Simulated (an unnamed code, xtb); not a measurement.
One start, two levels: SiF2(CH3)2, start shape: seesaw, trans F/F.

```xyz
11

Si     0.6937    -0.4226     0.0906
F      1.2419     0.7395     1.3138
F      0.1454    -1.5847    -1.1326
C      0.5895     1.0302    -1.2429
H      0.8878     1.9709    -0.7801
H      1.2565     0.8080    -2.0758
H     -0.4334     1.1146    -1.6097
C     -0.8781    -0.8543     1.2052
H     -1.4852    -1.6069     0.7021
H     -0.5458    -1.2409     2.1686
H     -1.4722     0.0462     1.3609
```
Charge 0, spin multiplicity 1.

With GFN2-xTB as run in xtb the first stationary point (minimum) lies 2.14 eV below the start; the intended bonds are there, in a shape that is tetrahedral; point group C2v.

Problem. What does PBE0/def2-TZVP, restricted in the unnamed code give from the same start?

Solution. The same connectivity: the first stationary point (minimum) lies 3.57 eV below the start; the intended bonds are there, in a shape that is tetrahedral; point group C2v.
Bond lengths (Å): Si1–F2 1.596, Si1–F3 1.596, Si1–C4 1.845, Si1–C8 1.845, C4–H5 1.093, C4–H6 1.092, C4–H7 1.093, C8–H9 1.093, C8–H10 1.092, C8–H11 1.093; angles (°): F2–Si1–F3 105.8, F2–Si1–C4 108.7, F2–Si1–C8 108.7, F3–Si1–C4 108.7, F3–Si1–C8 108.7, C4–Si1–C8 115.9, Si1–C4–H5 110.9, Si1–C4–H6 110.5, Si1–C4–H7 110.9, H5–C4–H6 108.1, H5–C4–H7 108.2, H6–C4–H7 108.1, Si1–C8–H9 110.9, Si1–C8–H10 110.5 (the first ones only).  Bonds are judged by distance (1.2 times the sum of covalent radii, 1.32 for bridging hydrogen, 1.5 where pieces are held stiffly; atoms across a flat four-ring of two O, N, S or halogen bridges, and doubly bridged s-block atoms, are not joined).
